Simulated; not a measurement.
Born–Oppenheimer molecular dynamics of FH6OPSi (10 atoms, charge 0, multiplicity 1). It starts at the highest image of a converged band. Of that band: Neighbouring images differ by up to 2.1 eV, so the band resolves the path poorly. A vibrational analysis at the climbing image gives one clearly imaginary mode, 1313i cm⁻¹: a first-order saddle point.

Level of theory: RKS PBE0-D4/6-31G*.

- ensemble: NVE (velocity Verlet)
- time step: 0.5 fs
- steps asked: 200
- starting velocities drawn for: 100 K
- seed: 5981

First frame:

```xyz
10
Properties=species:S:1:pos:R:3
Si 0.035 -0.138 0.081
H 0.037 0.213 1.749
F 1.413 0.298 -0.612
H -0.773 1.096 -0.020
O -1.026 -1.222 -0.534
H -0.719 -2.139 -0.527
P 1.554 -2.106 1.113
H 0.539 -3.105 1.145
H 1.922 -2.335 -0.238
H 0.573 -0.581 1.612
```

How far do the bonds stretch over the last three quarters of this one trajectory? (Pairs bonded in most of those frames.)


| bond | mean (Å) | spread (Å) | shortest | longest |
| --- | --- | --- | --- | --- |
| Si1–H2 | 1.505 | 0.082 | 1.38 | 1.62 |
| Si1–F3 | 1.630 | 0.026 | 1.59 | 1.68 |
| Si1–H4 | 1.481 | 0.007 | 1.47 | 1.50 |
| Si1–O5 | 1.657 | 0.019 | 1.63 | 1.69 |
| O5–H6 | 0.965 | 0.009 | 0.95 | 0.98 |
| P7–H8 | 1.427 | 0.010 | 1.41 | 1.45 |
| P7–H9 | 1.419 | 0.010 | 1.40 | 1.44 |
| P7–H10 | 1.473 | 0.130 | 1.26 | 1.65 |

Mean temperature of the second half: 2211 K. The conserved energy stayed within 0.6 meV per atom of its start (net change 0.026 meV per atom), so the integration is sound. The kinetic energy rose, since the run started high on the potential surface and went downhill. It ends in pieces (FH3OSi + H3P), so much of that is their flight and rotation, not heat. A run of 0.1 ps of so small a system gives no equilibrium averages. The orbitals stay closed-shell, which can raise the energy where a bond breaks towards radicals; this wasn't checked here.

Run time: 12 min on 1 thread of Arm Neoverse V1, with other jobs on the host, peak memory 0.18 GiB.
